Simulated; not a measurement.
## Nudged elastic band run: CH4BFO2SSi

Input:

```yaml
crystal:
  periodic: [false, false, false]
  atoms:
    - { symbol: O, position_ang: [-1.125729, -1.79778, -0.522288] }
    - { symbol: Si, position_ang: [0.315117, -1.136098, 0.013741] }
    - { symbol: B, position_ang: [0.288972, 0.703483, 0.896001] }
    - { symbol: C, position_ang: [0.700665, 1.099642, -0.612936] }
    - { symbol: F, position_ang: [0.893959, 2.282383, -1.145636] }
    - { symbol: S, position_ang: [-1.273809, 1.488784, 1.623827] }
    - { symbol: O, position_ang: [0.872124, 0.118774, -1.387056] }
    - { symbol: H, position_ang: [-1.066208, -2.587038, -1.07934] }
    - { symbol: H, position_ang: [1.398519, -2.16733, -0.10558] }
    - { symbol: H, position_ang: [1.237721, 0.900605, 1.627878] }
    - { symbol: H, position_ang: [-2.175831, 1.037574, 0.712089] }
basis:
  gaussian: { orbitals: cc-pVDZ }
hamiltonian:
  xc: b3lyp
neb:
  order_check: false
  images: 5
  f_tol: 0.05
  max_iterations: 60
  final_atoms:
    - { symbol: O, position_ang: [-0.38775578, -1.90974158, -0.37940654] }
    - { symbol: Si, position_ang: [1.03442927, -0.75269034, -1.32845549] }
    - { symbol: B, position_ang: [0.2795579, 1.00495303, 0.91768208] }
    - { symbol: C, position_ang: [0.67524414, 1.06870979, -0.52405173] }
    - { symbol: F, position_ang: [1.67374011, 1.93513172, -0.91854325] }
    - { symbol: S, position_ang: [-1.35843447, 0.29684315, 1.4431327] }
    - { symbol: O, position_ang: [-0.05549545, 0.60777498, -1.61277917] }
    - { symbol: H, position_ang: [-0.81368829, -1.40918577, 0.38583858] }
    - { symbol: H, position_ang: [-0.00465278, -2.72333803, -0.0066638] }
    - { symbol: H, position_ang: [1.00775989, 1.36439153, 1.7987168] }
    - { symbol: H, position_ang: [-1.98520455, 0.46015054, 0.24522981] }
  initial_path:
    images:
      - { positions_ang: [[-1.125729, -1.79778, -0.522288], [0.315117, -1.136098, 0.013741], [0.288972, 0.703483, 0.896001], [0.700665, 1.099642, -0.612936], [0.893959, 2.282383, -1.145636], [-1.273809, 1.488784, 1.623827], [0.872124, 0.118774, -1.387056], [-1.066208, -2.587038, -1.07934], [1.398519, -2.16733, -0.10558], [1.237721, 0.900605, 1.627878], [-2.175831, 1.037574, 0.712089]] }
      - { positions_ang: [[-0.96565491, -1.88967768, -0.44052219], [0.40754303, -1.07064246, -0.16915444], [0.44949944, 0.56021233, 0.90243688], [0.5765643, 1.17420196, -0.47453205], [0.99737764, 2.27774429, -0.92512449], [-1.28646687, 1.69114992, 1.18998595], [0.61065784, 0.24053812, -1.36216271], [-0.8095902, -2.62257853, -0.61100199], [0.99946311, -2.0913094, -0.47500302], [1.21019321, 0.69557599, 1.77828758], [-2.12408658, 0.97778447, 0.60749047]] }
      - { positions_ang: [[-0.80558083, -1.98157536, -0.35875638], [0.49996906, -1.00518693, -0.35204987], [0.61002687, 0.41694166, 0.90887275], [0.4524636, 1.24876193, -0.33612811], [1.10079629, 2.27310557, -0.70461298], [-1.29912475, 1.89351584, 0.75614491], [0.34919168, 0.36230224, -1.33726941], [-0.5529724, -2.65811907, -0.14266398], [0.60040721, -2.01528879, -0.84442604], [1.18266542, 0.49054698, 1.92869716], [-2.07234216, 0.91799494, 0.50289194]] }
      - { positions_ang: [[-0.64550674, -2.07347305, -0.27699057], [0.59239509, -0.93973139, -0.53494531], [0.77055431, 0.27367099, 0.91530863], [0.32836291, 1.32332189, -0.19772416], [1.20421493, 2.26846686, -0.48410147], [-1.31178262, 2.09588175, 0.32230386], [0.08772552, 0.48406636, -1.31237612], [-0.2963546, -2.6936596, 0.32567403], [0.20135132, -1.93926819, -1.21384906], [1.15513763, 0.28551797, 2.07910675], [-2.02059774, 0.85820541, 0.39829341]] }
      - { positions_ang: [[-0.55958975, -2.01889589, -0.31112923], [0.73973982, -0.87738438, -0.7994487], [0.60688884, 0.51743167, 0.91609978], [0.44398998, 1.23845119, -0.30650002], [1.36072332, 2.15735514, -0.62891539], [-1.32733324, 1.49620222, 0.69591347], [0.0399852, 0.52530257, -1.41251047], [-0.46879916, -2.26550166, 0.34572888], [0.13268329, -2.2006248, -0.81145397], [1.10601172, 0.64514249, 1.98564343], [-2.00880001, 0.72552045, 0.34727221]] }
      - { positions_ang: [[-0.47367277, -1.96431874, -0.34526788], [0.88708454, -0.81503736, -1.0639521], [0.44322337, 0.76119235, 0.91689093], [0.55961706, 1.15358049, -0.41527588], [1.51723172, 2.04624343, -0.77372932], [-1.34288385, 0.89652268, 1.06952309], [-0.00775512, 0.56653877, -1.51264482], [-0.64124373, -1.83734371, 0.36578373], [0.06401525, -2.46198142, -0.40905889], [1.05688581, 1.00476701, 1.89218012], [-1.99700228, 0.59283549, 0.29625101]] }
      - { positions_ang: [[-0.38775578, -1.90974158, -0.37940654], [1.03442927, -0.75269034, -1.32845549], [0.2795579, 1.00495303, 0.91768208], [0.67524414, 1.06870979, -0.52405173], [1.67374011, 1.93513172, -0.91854325], [-1.35843447, 0.29684315, 1.4431327], [-0.05549545, 0.60777498, -1.61277917], [-0.81368829, -1.40918577, 0.38583858], [-0.00465278, -2.72333803, -0.0066638], [1.00775989, 1.36439153, 1.7987168], [-1.98520455, 0.46015054, 0.24522981]] }
```

Launched with:

```bash
$ dft run input.yaml --threads 2 --pin off --max-ram 3072MiB --backend cpu --events-out ev --progress --plain --runs-dir out
```

Output, in part (warnings, iteration lines, the closing report on the highest movable image, with atoms numbered from 0):

```
NEB end point (image 0): max|allowed force component| = 1.141e-2 eV/Å (the criterion of neb.relax_end_points is 1.000e-2)
NEB end point (image 6): max|allowed force component| = 1.321e-2 eV/Å (the criterion of neb.relax_end_points is 1.000e-2)
NEB iter   1: max|band force component| = 3.337e1 eV/Å  barrier→ = 11.8961 eV  barrier← = 10.5986 eV  Δτ_max = 0.1998 Å  (206 SCF iters)
NEB iter   2: max|band force component| = 5.155e0 eV/Å  barrier→ = 5.0803 eV  barrier← = 3.7828 eV  Δτ_max = 0.1984 Å  (181 SCF iters)
NEB iter   3: max|band force component| = 2.427e0 eV/Å  barrier→ = 3.9037 eV  barrier← = 2.6062 eV  Δτ_max = 0.2000 Å  (179 SCF iters)
NEB iter   4: max|band force component| = 1.481e0 eV/Å  barrier→ = 3.2546 eV  barrier← = 1.9571 eV  Δτ_max = 0.2000 Å  (176 SCF iters)
NEB iter   5: max|band force component| = 1.852e0 eV/Å  barrier→ = 2.8303 eV  barrier← = 1.5328 eV  Δτ_max = 0.1006 Å  (170 SCF iters)
NEB iter   6: max|band force component| = 1.339e0 eV/Å  barrier→ = 2.9122 eV  barrier← = 1.6147 eV  Δτ_max = 0.1004 Å  (159 SCF iters)
NEB iter   7: max|band force component| = 1.340e0 eV/Å  barrier→ = 2.9398 eV  barrier← = 1.6423 eV  Δτ_max = 0.1008 Å  (162 SCF iters)
NEB iter   8: max|band force component| = 1.150e0 eV/Å  barrier→ = 2.8717 eV  barrier← = 1.5742 eV  Δτ_max = 0.2000 Å  (161 SCF iters)
NEB iter   9: max|band force component| = 1.483e0 eV/Å  barrier→ = 2.7642 eV  barrier← = 1.4667 eV  Δτ_max = 0.2000 Å  (167 SCF iters)
NEB iter  10: max|band force component| = 1.409e0 eV/Å  barrier→ = 2.7294 eV  barrier← = 1.4319 eV  Δτ_max = 0.2000 Å  (166 SCF iters)
NEB iter  11: max|band force component| = 1.075e0 eV/Å  barrier→ = 2.8957 eV  barrier← = 1.5982 eV  Δτ_max = 0.2000 Å  (171 SCF iters)
NEB iter  12: max|band force component| = 8.591e-1 eV/Å  barrier→ = 2.8540 eV  barrier← = 1.5565 eV  Δτ_max = 0.2000 Å  (170 SCF iters)
NEB iter  13: max|band force component| = 8.775e-1 eV/Å  barrier→ = 2.5108 eV  barrier← = 1.2133 eV  Δτ_max = 0.1001 Å  (158 SCF iters)
NEB iter  14: max|band force component| = 5.148e-1 eV/Å  barrier→ = 2.1729 eV  barrier← = 0.8754 eV  Δτ_max = 0.1998 Å  (159 SCF iters)
NEB iter  15: max|band force component| = 5.053e-1 eV/Å  barrier→ = 1.8555 eV  barrier← = 0.5580 eV  CI = image 4  Δτ_max = 0.2000 Å  (160 SCF iters)
NEB iter  16: max|band force component| = 3.504e0 eV/Å  barrier→ = 2.5174 eV  barrier← = 1.2199 eV  CI = image 4  Δτ_max = 0.1003 Å  (163 SCF iters)
NEB iter  17: max|band force component| = 3.069e0 eV/Å  barrier→ = 2.5690 eV  barrier← = 1.2715 eV  CI = image 4  Δτ_max = 0.2000 Å  (158 SCF iters)
NEB iter  18: max|band force component| = 2.139e0 eV/Å  barrier→ = 2.6895 eV  barrier← = 1.3920 eV  CI = image 4  Δτ_max = 0.2000 Å  (162 SCF iters)
NEB iter  19: max|band force component| = 1.899e0 eV/Å  barrier→ = 2.8486 eV  barrier← = 1.5511 eV  CI = image 4  Δτ_max = 0.2000 Å  (167 SCF iters)
NEB iter  20: max|band force component| = 1.671e0 eV/Å  barrier→ = 2.9751 eV  barrier← = 1.6776 eV  CI = image 4  Δτ_max = 0.2000 Å  (165 SCF iters)
NEB iter  21: max|band force component| = 1.366e0 eV/Å  barrier→ = 3.0119 eV  barrier← = 1.7144 eV  CI = image 4  Δτ_max = 0.2000 Å  (162 SCF iters)
NEB iter  22: max|band force component| = 9.486e-1 eV/Å  barrier→ = 3.1337 eV  barrier← = 1.8362 eV  CI = image 4  Δτ_max = 0.2000 Å  (157 SCF iters)
NEB iter  23: max|band force component| = 5.318e-1 eV/Å  barrier→ = 3.0416 eV  barrier← = 1.7441 eV  CI = image 4  Δτ_max = 0.1301 Å  (157 SCF iters)
NEB iter  24: max|band force component| = 2.959e-1 eV/Å  barrier→ = 3.0023 eV  barrier← = 1.7048 eV  CI = image 4  Δτ_max = 0.0755 Å  (163 SCF iters)
NEB iter  25: max|band force component| = 2.319e-1 eV/Å  barrier→ = 2.9953 eV  barrier← = 1.6978 eV  CI = image 4  Δτ_max = 0.1740 Å  (163 SCF iters)
NEB iter  26: max|band force component| = 3.537e-1 eV/Å  barrier→ = 2.9858 eV  barrier← = 1.6883 eV  CI = image 4  Δτ_max = 0.0755 Å  (162 SCF iters)
NEB iter  27: max|band force component| = 1.021e0 eV/Å  barrier→ = 2.9771 eV  barrier← = 1.6796 eV  CI = image 4  Δτ_max = 0.0376 Å  (165 SCF iters)
NEB iter  28: max|band force component| = 1.302e-1 eV/Å  barrier→ = 2.9736 eV  barrier← = 1.6761 eV  CI = image 4  Δτ_max = 0.0753 Å  (165 SCF iters)
NEB iter  29: max|band force component| = 9.757e-2 eV/Å  barrier→ = 2.9669 eV  barrier← = 1.6694 eV  CI = image 4  Δτ_max = 0.0753 Å  (166 SCF iters)
NEB iter  30: max|band force component| = 2.125e-1 eV/Å  barrier→ = 2.9603 eV  barrier← = 1.6628 eV  CI = image 4  Δτ_max = 0.0378 Å  (164 SCF iters)
NEB iter  31: max|band force component| = 1.480e-1 eV/Å  barrier→ = 2.9565 eV  barrier← = 1.6590 eV  CI = image 4  Δτ_max = 0.0378 Å  (163 SCF iters)
NEB iter  32: max|band force component| = 1.418e-1 eV/Å  barrier→ = 2.9528 eV  barrier← = 1.6553 eV  CI = image 4  Δτ_max = 0.0377 Å  (164 SCF iters)
NEB iter  33: max|band force component| = 1.504e-1 eV/Å  barrier→ = 2.9491 eV  barrier← = 1.6516 eV  CI = image 4  Δτ_max = 0.0377 Å  (163 SCF iters)
NEB iter  34: max|band force component| = 1.542e-1 eV/Å  barrier→ = 2.9458 eV  barrier← = 1.6483 eV  CI = image 4  Δτ_max = 0.0376 Å  (164 SCF iters)
NEB iter  35: max|band force component| = 1.530e-1 eV/Å  barrier→ = 2.9428 eV  barrier← = 1.6453 eV  CI = image 4  Δτ_max = 0.0377 Å  (166 SCF iters)
NEB iter  36: max|band force component| = 1.636e-1 eV/Å  barrier→ = 2.9401 eV  barrier← = 1.6426 eV  CI = image 4  Δτ_max = 0.0377 Å  (164 SCF iters)
NEB iter  37: max|band force component| = 1.754e-1 eV/Å  barrier→ = 2.9378 eV  barrier← = 1.6403 eV  CI = image 4  Δτ_max = 0.0377 Å  (163 SCF iters)
NEB iter  38: max|band force component| = 1.832e-1 eV/Å  barrier→ = 2.9362 eV  barrier← = 1.6387 eV  CI = image 4  Δτ_max = 0.0740 Å  (164 SCF iters)
NEB iter  39: max|band force component| = 1.588e-1 eV/Å  barrier→ = 2.9351 eV  barrier← = 1.6376 eV  CI = image 4  Δτ_max = 0.1507 Å  (164 SCF iters)
NEB iter  40: max|band force component| = 1.985e-1 eV/Å  barrier→ = 2.9340 eV  barrier← = 1.6365 eV  CI = image 4  Δτ_max = 0.0755 Å  (161 SCF iters)
NEB iter  41: max|band force component| = 2.110e-1 eV/Å  barrier→ = 2.9328 eV  barrier← = 1.6353 eV  CI = image 4  Δτ_max = 0.0378 Å  (163 SCF iters)
NEB iter  42: max|band force component| = 1.879e-1 eV/Å  barrier→ = 2.9312 eV  barrier← = 1.6337 eV  CI = image 4  Δτ_max = 0.0377 Å  (166 SCF iters)
NEB iter  43: max|band force component| = 3.024e-1 eV/Å  barrier→ = 2.9298 eV  barrier← = 1.6323 eV  CI = image 4  Δτ_max = 0.0190 Å  (167 SCF iters)
NEB iter  44: max|band force component| = 3.015e-1 eV/Å  barrier→ = 2.9287 eV  barrier← = 1.6312 eV  CI = image 4  Δτ_max = 0.0189 Å  (167 SCF iters)
NEB iter  45: max|band force component| = 9.846e-2 eV/Å  barrier→ = 2.9277 eV  barrier← = 1.6302 eV  CI = image 4  Δτ_max = 0.0379 Å  (164 SCF iters)
NEB iter  46: max|band force component| = 1.894e-1 eV/Å  barrier→ = 2.9267 eV  barrier← = 1.6292 eV  CI = image 4  Δτ_max = 0.0189 Å  (156 SCF iters)
NEB iter  47: max|band force component| = 1.146e-1 eV/Å  barrier→ = 2.9261 eV  barrier← = 1.6286 eV  CI = image 4  Δτ_max = 0.0371 Å  (149 SCF iters)
NEB iter  48: max|band force component| = 1.339e-1 eV/Å  barrier→ = 2.9254 eV  barrier← = 1.6279 eV  CI = image 4  Δτ_max = 0.0758 Å  (151 SCF iters)
NEB iter  49: max|band force component| = 1.231e-1 eV/Å  barrier→ = 2.9248 eV  barrier← = 1.6274 eV  CI = image 4  Δτ_max = 0.1497 Å  (160 SCF iters)
NEB iter  50: max|band force component| = 1.442e-1 eV/Å  barrier→ = 2.9243 eV  barrier← = 1.6268 eV  CI = image 4  Δτ_max = 0.0751 Å  (155 SCF iters)
NEB iter  51: max|band force component| = 1.394e-1 eV/Å  barrier→ = 2.9240 eV  barrier← = 1.6265 eV  CI = image 4  Δτ_max = 0.0748 Å  (150 SCF iters)
NEB iter  52: max|band force component| = 3.871e-1 eV/Å  barrier→ = 2.9240 eV  barrier← = 1.6265 eV  CI = image 4  Δτ_max = 0.0375 Å  (161 SCF iters)
NEB iter  53: max|band force component| = 2.745e-1 eV/Å  barrier→ = 2.9240 eV  barrier← = 1.6265 eV  CI = image 4  Δτ_max = 0.0245 Å  (160 SCF iters)
NEB iter  54: max|band force component| = 5.309e-2 eV/Å  barrier→ = 2.9238 eV  barrier← = 1.6263 eV  CI = image 4  Δτ_max = 0.0178 Å  (151 SCF iters)
NEB iter  55: max|band force component| = 3.265e-2 eV/Å  barrier→ = 2.9237 eV  barrier← = 1.6262 eV  CI = image 4  Δτ_max = 0.0000 Å  (279 SCF iters)
Total energy: -27302.17647128 eV, -1003.3364792397 hartree
Atom 0 at    -0.744107    -1.786523    -0.550265 Å, force     0.002390     0.002632     0.000602 eV/Å
Atom 1 at     0.976685    -1.115150    -0.317265 Å, force    -0.001949    -0.002689    -0.000074 eV/Å
Atom 2 at     0.570934     0.575162     0.849684 Å, force    -0.001290    -0.001806     0.000108 eV/Å
Atom 3 at     0.667321     1.263153    -0.591640 Å, force    -0.002413     0.000664    -0.000583 eV/Å
Atom 4 at     0.547869     2.544786    -0.890475 Å, force     0.001011     0.000259     0.000064 eV/Å
Atom 5 at    -1.246631     0.486522     1.482696 Å, force     0.000728     0.003614     0.000541 eV/Å
Atom 6 at     0.855984     0.493129    -1.559061 Å, force    -0.000062    -0.000634     0.000374 eV/Å
Atom 7 at    -1.270028    -1.613192     0.281320 Å, force     0.001523    -0.002001    -0.000759 eV/Å
Atom 8 at     0.294647    -2.570459    -0.703149 Å, force     0.000708     0.000618    -0.000512 eV/Å
Atom 9 at     1.320102     0.971934     1.705161 Å, force    -0.000254    -0.000523     0.000029 eV/Å
Atom 10 at    -1.907275     0.693638     0.313693 Å, force    -0.000394    -0.000135     0.000211 eV/Å
Dipole moment:     0.003625    -0.202325    -0.073983 e Å
```

It converged. The profile has 2 maxima (images 1, 4) with wells between them (image 2): this band takes more than one step, which may be the mechanism or a detour left from its start path. A structure lower than the first end lies on the path between it and the top, so the climb from that side starts below the end, which may itself be a saddle point or a shallow side well. Neighbouring images differ by up to 2.7 eV, so the band resolves the path poorly. A vibrational analysis at the climbing image gives one clearly imaginary mode, 1522i cm⁻¹: a first-order saddle point. The orbitals stay closed-shell, which can raise the energy where a bond breaks towards radicals; this wasn't checked here.

Final band (atoms are numbered from 1 in the order of the input):

```
image  path coordinate (Å)  energy (eV)  Si2–B3 (Å)  Si2–H9 (Å)  O1–H9 (Å)
    0                 0.00         0.00        2.04        1.50       2.58
    1                 1.18         0.05        2.05        1.49       2.44
    2                 2.36        -0.02        2.05        1.49       2.49
    3                 3.54         0.21        2.07        1.48       2.30
    4                 4.72         2.92        2.09        1.65       1.31
    5                 6.11         1.43        2.27        2.52       0.97
    6                 7.49         1.30        2.95        2.59       0.97
```

Time of the run: 15 min on 2 threads of Intel(R) Xeon(R) Platinum 8488C (Sapphire Rapids), with other jobs on the host, peak memory 0.37 GiB.
